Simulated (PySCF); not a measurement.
Several species in one continuum solvent.

All values: PBE0/pcSseg-1 (PySCF, non-relativistic), each on one gas-phase PBE0-D3(BJ)/def2-SVP geometry that isn't relaxed in the solvent. The solvent is an IEF-PCM continuum (van der Waals radii × 1.2). The model holds no explicit solvent molecules, cavitation or dispersion.

Task: Order them by E(solvent) − E(gas) in tetrahydrofuran (ε = 7.426), most negative first (kcal/mol).
A. `[CH3:1][CH2:2][CH2:3][CH2:4][CH2:5][C:6]([F:7])([F:8])[F:9]` with C1–C2–C3–C4 179°, C2–C3–C4–C5 180°, C3–C4–C5–C6 178°
B. `[CH3:1][CH2:2][CH2:3][C@@H:4]([CH3:5])[C:6]([F:7])([F:8])[F:9]` with C1–C2–C3–C4 176°, C2–C3–C4–C5 66°
C. `[CH3:1][C@H:2]([CH:3]([F:4])[F:5])[C@@H:6]([CH3:7])[CH2:8][F:9]` with C1–C2–C3–F4 59°, C1–C2–C6–C7 -77°, C2–C6–C8–F9 52°
D. `[CH3:1][C@H:2]([F:3])[CH2:4][CH2:5][CH2:6][CH:7]([F:8])[F:9]` with C1–C2–C4–C5 179°, C2–C4–C5–C6 -177°, C4–C5–C6–C7 -179°, C5–C6–C7–F8 180°
E. `[CH3:1][C:2]([F:3])([F:4])[C:5]([CH3:6])([CH3:7])[CH2:8][F:9]` with C1–C2–C5–C6 61°, C2–C5–C8–F9 180°
F. `[CH3:1][C:2]([CH3:3])([CH2:4][F:5])[CH2:6][CH:7]([F:8])[F:9]` with C1–C2–C4–F5 -177°, C1–C2–C6–C7 -179°, C2–C6–C7–F8 -67°

Result: D (-4.5), F (-4.1), C (-3.7), E (-3.3), A (-2.2), B (-2.0).

```json
{"SMILES": "C[C@H](F)CCCC(F)F", "charge": "0", "ΔE (kcal/mol)": "-4.5", "polarisation term (kcal/mol)": "-5.0", "HOMO shift (eV)": "+0.19", "dipole gas (D)": "2.25", "dipole solvent (D)": "2.56", "atoms": "20"}
{"SMILES": "CC(C)(CF)CC(F)F", "charge": "0", "ΔE (kcal/mol)": "-4.1", "polarisation term (kcal/mol)": "-4.5", "HOMO shift (eV)": "+0.16", "dipole gas (D)": "3.36", "dipole solvent (D)": "4.04", "atoms": "20"}
{"SMILES": "C[C@H](C(F)F)[C@@H](C)CF", "charge": "0", "ΔE (kcal/mol)": "-3.7", "polarisation term (kcal/mol)": "-4.1", "HOMO shift (eV)": "+0.12", "dipole gas (D)": "3.20", "dipole solvent (D)": "3.81", "atoms": "20"}
{"SMILES": "CC(F)(F)C(C)(C)CF", "charge": "0", "ΔE (kcal/mol)": "-3.3", "polarisation term (kcal/mol)": "-3.6", "HOMO shift (eV)": "+0.10", "dipole gas (D)": "2.18", "dipole solvent (D)": "2.65", "atoms": "20"}
{"SMILES": "CCCCCC(F)(F)F", "charge": "0", "ΔE (kcal/mol)": "-2.2", "polarisation term (kcal/mol)": "-2.4", "HOMO shift (eV)": "+0.31", "dipole gas (D)": "2.46", "dipole solvent (D)": "2.73", "atoms": "20"}
{"SMILES": "CCC[C@@H](C)C(F)(F)F", "charge": "0", "ΔE (kcal/mol)": "-2.0", "polarisation term (kcal/mol)": "-2.2", "HOMO shift (eV)": "+0.27", "dipole gas (D)": "2.42", "dipole solvent (D)": "2.78", "atoms": "20"}
```

Over the 6 neutral species the correlation coefficient of ΔE with the squared gas-phase dipole is -0.34. The polarisation term is half the interaction of the solute with the induced surface charges.

Run times: 12 timed runs behind this (PBE0/pcSseg-1 NMR shielding; inputs of 20 atoms) took 20 to 80 s of wall time each (median 52 s), on one thread of various AMD EPYC and Arm Neoverse processors. The hosts were shared with other jobs.
